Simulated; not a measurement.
**Molecular dynamics of LiH₁₃O₇**

The input (input.yaml):

```yaml
crystal:
  lattice:
    - [6.628223, 0.0, 0.0]
    - [0.0, 6.628223, 0.0]
    - [0.0, 0.0, 6.628223]
  atoms:
    - { symbol: O, position: [0.38125911, 0.26611966, 0.3399361] }
    - { symbol: H, position: [0.26893994, 0.1722475, 0.32703724] }
    - { symbol: H, position: [0.33874304, 0.35506749, 0.45661151] }
    - { symbol: O, position: [0.66566318, 0.61586888, 0.5165681] }
    - { symbol: H, position: [0.52178355, 0.636084, 0.55808907] }
    - { symbol: H, position: [0.65315363, 0.48121424, 0.45011813] }
    - { symbol: O, position: [0.81639848, 0.02077442, 0.28424936] }
    - { symbol: H, position: [0.78502874, -0.11237304, 0.34060516] }
    - { symbol: H, position: [0.69003437, 0.09573173, 0.30258911] }
    - { symbol: O, position: [1.06716664, -0.06457129, 0.9243903] }
    - { symbol: H, position: [0.96071323, -0.0400503, 1.02507504] }
    - { symbol: H, position: [1.01532002, -0.00062274, 0.80185717] }
    - { symbol: O, position: [0.85209643, 0.5448182, 0.92908361] }
    - { symbol: H, position: [0.7736992, 0.55961337, 0.79705383] }
    - { symbol: H, position: [0.78833825, 0.41623021, 0.9780793] }
    - { symbol: O, position: [0.50325025, 0.19041572, 0.85788755] }
    - { symbol: H, position: [0.44575038, 0.18924832, 0.99355663] }
    - { symbol: H, position: [0.40835895, 0.27700485, 0.78311762] }
    - { symbol: Li, position: [0.18276175, 0.66667263, -0.13334867] }
    - { symbol: O, position: [0.26482724, 0.51053813, 0.65223016] }
    - { symbol: H, position: [0.13297264, 0.50028093, 0.58780749] }
basis:
  ecutwfc: 420.0
kpoints:
  mp_grid: { grid: [1, 1, 1] }
hamiltonian:
  xc: pbe
scf:
  occupations: { method: fermi_dirac, width: 0.05 }
  lower_state_search: "off"
md:
  timestep: 0.75
  n_steps: 300
  ensemble: nvt_langevin
  temperature: 1000.0
  initial_velocities: maxwell_boltzmann
  seed: 884085
  friction: 0.02
```

Command:

```bash
$ dft run input.yaml --threads 1 --pin off --max-ram 3072MiB --backend cpu --events-out ev --progress --plain --runs-dir out
```

It starts from a partly relaxed structure (largest force component 1.38 eV/Å).

Output, in part (step lines):

```
md step     0: t =     0.00 fs  T =   952.4 K  F+E_penalty+E_count = -4386.64413372 eV  E_kin = 2.585200 eV  (9 SCF iters)
md step     1: t =     0.75 fs  T =   907.4 K  F+E_penalty+E_count = -4386.63034730 eV  E_kin = 2.463040 eV  (8 SCF iters)
md step     2: t =     1.50 fs  T =   823.2 K  F+E_penalty+E_count = -4386.29670576 eV  E_kin = 2.234624 eV  (8 SCF iters)
md step     3: t =     2.25 fs  T =   671.9 K  F+E_penalty+E_count = -4385.92467493 eV  E_kin = 1.823884 eV  (8 SCF iters)
md step     4: t =     3.00 fs  T =   673.9 K  F+E_penalty+E_count = -4385.91525722 eV  E_kin = 1.829352 eV  (8 SCF iters)
md step     5: t =     3.75 fs  T =   748.9 K  F+E_penalty+E_count = -4386.09665138 eV  E_kin = 2.032737 eV  (7 SCF iters)
md step     6: t =     4.50 fs  T =   797.2 K  F+E_penalty+E_count = -4386.08507028 eV  E_kin = 2.164006 eV  (7 SCF iters)
md step     7: t =     5.25 fs  T =   698.0 K  F+E_penalty+E_count = -4385.80815576 eV  E_kin = 1.894805 eV  (7 SCF iters)
[... lines left out ...]
md step   299: t =   224.25 fs  T =   795.4 K  F+E_penalty+E_count = -4384.61305581 eV  E_kin = 2.159128 eV  (7 SCF iters)
md step   300: t =   225.00 fs  T =   819.8 K  F+E_penalty+E_count = -4384.69027533 eV  E_kin = 2.225230 eV  (8 SCF iters)
```

The steps, from the saved trajectory:

| time (fs) | T (K) | potential energy less start (eV) |
| --- | --- | --- |
| 0.0 | 952 | 0.000 |
| 7.5 | 630 | 1.355 |
| 15.0 | 875 | 1.066 |
| 22.5 | 959 | 0.894 |
| 30.0 | 975 | 1.412 |
| 37.5 | 989 | 1.196 |
| 45.0 | 683 | 1.893 |
| 52.5 | 799 | 1.856 |
| 60.0 | 1047 | 0.949 |
| 67.5 | 764 | 1.509 |
| 75.0 | 691 | 1.362 |
| 82.5 | 855 | 1.476 |
| 90.0 | 779 | 1.570 |
| 97.5 | 860 | 1.420 |
| 105.0 | 765 | 2.015 |
| 112.5 | 923 | 2.160 |
| 120.0 | 1024 | 1.986 |
| 127.5 | 1000 | 2.337 |
| 135.0 | 941 | 2.759 |
| 142.5 | 997 | 2.629 |
| 150.0 | 1366 | 1.649 |
| 157.5 | 1325 | 1.715 |
| 165.0 | 1167 | 2.135 |
| 172.5 | 1124 | 2.002 |
| 180.0 | 820 | 2.446 |
| 187.5 | 819 | 2.234 |
| 195.0 | 970 | 1.873 |
| 202.5 | 978 | 1.847 |
| 210.0 | 745 | 1.609 |
| 217.5 | 835 | 1.542 |
| 225.0 | 820 | 1.954 |

All steps were run. A run of 0.23 ps of so small a system gives no equilibrium averages. Limits of this set-up: coarse k mesh.

Mean squared displacements from the first frame to the last, about the centre of mass: O 1.18 Å², H 2.75 Å², Li 0.52 Å².

Last frame:

```xyz
21
Lattice="6.6282 0.0000 0.0000 0.0000 6.6282 0.0000 0.0000 0.0000 6.6282" Properties=species:S:1:pos:R:3
O 2.492 1.113 1.885
H 1.620 0.966 1.625
H 2.453 1.895 2.438
O 3.276 5.123 4.478
H 3.717 5.170 5.360
H 2.567 4.503 4.623
O 5.160 -0.736 2.202
H 4.728 -1.044 2.992
H 4.513 -0.199 1.802
O 5.767 -1.024 5.281
H 5.225 -0.169 5.363
H 6.101 -0.918 4.429
O 5.101 3.233 7.024
H 5.282 3.728 7.858
H 4.771 2.267 7.115
O 3.787 1.572 5.148
H 3.581 2.510 4.740
H 2.978 1.477 5.720
Li 0.335 3.628 -0.738
O 1.724 2.950 4.733
H 1.756 1.998 4.845
```

Time of the run: 7 min on 1 thread of Arm Neoverse V1, with other jobs on the host, peak memory 0.34 GiB.
